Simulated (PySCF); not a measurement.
Intended: C₃H₉O₄Si, charge -1, singlet, geometry from GFN2-xTB (a state made from the parent by changing its charge) (in this run its highest filled SCF level lies above zero, so its values depend strongly on the basis, on diffuse functions most of all), R2SCAN/STO-3G run with PySCF.

PySCF was given this input:
```python
from pyscf import gto, scf, dft

mol = gto.Mole()
mol.atom = '''
    C    -0.280717    2.271701    0.274499
    O    -0.097605    1.297208   -0.689898
    Si    0.057916   -0.336045   -0.258671
    O     0.250470   -1.213060   -1.503094
    O    -1.245248   -0.634268    0.755269
    C    -2.447770   -0.797048    0.108669
    O     1.232541   -0.351976    0.939200
    C     2.522877   -0.239331    0.477709
    H    -0.365879    3.246103   -0.225453
    H    -1.192567    2.095166    0.860649
    H     0.562309    2.308769    0.977637
    H    -2.765289    0.130966   -0.387545
    H    -2.376718   -1.566705   -0.667132
    H    -3.213466   -1.087056    0.838986
    H     3.218364   -0.368283    1.316416
    H     2.700369    0.743637    0.018738
    H     2.734448   -0.993116   -0.287975
'''
mol.basis = 'sto-3g'
mol.charge = -1
mol.spin = 0
mol.verbose = 4
mol.build()

mf = dft.RKS(mol)
mf.xc = 'r2scan'
mf.grids.level = 0
mf.kernel()
```

What the program printed (banner, timings and long lists left out):

```
PySCF version 2.14.0

[INPUT] verbose = 4
[INPUT] num. atoms = 17
[INPUT] num. electrons = 74
[INPUT] charge = -1
[INPUT] spin (= nelec alpha-beta = 2S) = 0
[INPUT] symmetry False subgroup None
[INPUT] Mole.unit = angstrom
[INPUT] Symbol           X                Y                Z      unit          X                Y                Z       unit  Magmom
[...]
nuclear repulsion = 524.818179166442
number of shells = 35
number of NR pGTOs = 159
number of NR cGTOs = 53
basis = sto-3g
ecp = {}

******** <class 'pyscf.dft.rks.RKS'> ********
method = RKS
initial guess = minao
damping factor = 0
level_shift factor = 0
DIIS = <class 'pyscf.scf.diis.CDIIS'>
diis_start_cycle = 1
diis_space = 8
diis_damp = 0
SCF conv_tol = 1e-09
SCF conv_tol_grad = None
SCF max_cycles = 50
direct_scf = True
direct_scf_tol = 1e-13
XC library pyscf.dft.libxc version 7.1.2
    S. Lehtola, C. Steigemann, M. J. T. Oliveira, and M. A. L. Marques,  SoftwareX 7, 1–5 (2018)
XC functionals = r2scan
    J. W. Furness, A. D. Kaplan, J. Ning, J. P. Perdew, and J. Sun,  J. Phys. Chem. Lett. 11, 8208–8215 (2020)
    J. W. Furness, A. D. Kaplan, J. Ning, J. P. Perdew, and J. Sun,  J. Phys. Chem. Lett. 11, 9248–9248 (2020)
    J. W. Furness, A. D. Kaplan, J. Ning, J. P. Perdew, and J. Sun,  J. Phys. Chem. Lett. 11, 8208–8215 (2020)
    J. W. Furness, A. D. Kaplan, J. Ning, J. P. Perdew, and J. Sun,  J. Phys. Chem. Lett. 11, 9248–9248 (2020)
radial grids:
    Treutler-Ahlrichs [JCP 102, 346 (1995); DOI:10.1063/1.469408] (M4) radial grids

becke partition: Becke, JCP 88, 2547 (1988); DOI:10.1063/1.454033
pruning grids: <function nwchem_prune>
grids dens level: 0
symmetrized grids: False
atomic radii adjust function: <function treutler_atomic_radii_adjust>
small_rho_cutoff = 0
Set gradient conv threshold to 3.16228e-05
Initial guess from minao.
tot grids = 14808
init E= -702.143455620865
[...]
cycle= 1 E= -700.647661086061  delta_E=  1.5  |g|= 1.05  |ddm|=  5.2
[...]
cycle= 2 E= -698.712308561468  delta_E= 1.94  |g|= 2.83  |ddm|= 5.76
[...]
cycle= 3 E= -700.936716051104  delta_E= -2.22  |g|= 0.713  |ddm|= 4.59
[...]
cycle= 4 E= -701.070853117942  delta_E= -0.134  |g|= 0.296  |ddm|=  1.4
[...]
cycle= 5 E= -701.095885726885  delta_E= -0.025  |g|= 0.0604  |ddm|= 0.375
[...]
cycle= 6 E= -701.097064584444  delta_E= -0.00118  |g|= 0.0189  |ddm|= 0.0942
[...]
cycle= 7 E= -701.097167792842  delta_E= -0.000103  |g|= 0.00731  |ddm|= 0.0322
[...]
cycle= 8 E= -701.097184992438  delta_E= -1.72e-05  |g|= 0.000679  |ddm|= 0.0118
[...]
cycle= 9 E= -701.097185152543  delta_E= -1.6e-07  |g|= 7.77e-05  |ddm|= 0.00124
[...]
cycle= 10 E= -701.097185154485  delta_E= -1.94e-09  |g|= 2.75e-05  |ddm|= 0.000147
[...]
cycle= 11 E= -701.097185154741  delta_E= -2.56e-10  |g|= 4.36e-06  |ddm|= 4.57e-05
[...]
Extra cycle  E= -701.097185154744  delta_E= -2.96e-12  |g|= 4.27e-06  |ddm|= 1.37e-05
converged SCF energy = -701.097185154744
```

Task: Diagnose this run.

Result: grids.level = 0 is too coarse. The run ends without an error, but with the wrong result: -701.09719 Eh against -700.88179 Eh for the correct input (-135.2 kcal/mol). Signs: electrons on the grid 74.016 in place of 74.000. Mend: leave the default.
```diff
 mf.xc = 'r2scan'
-mf.grids.level = 0
 mf.kernel()
```
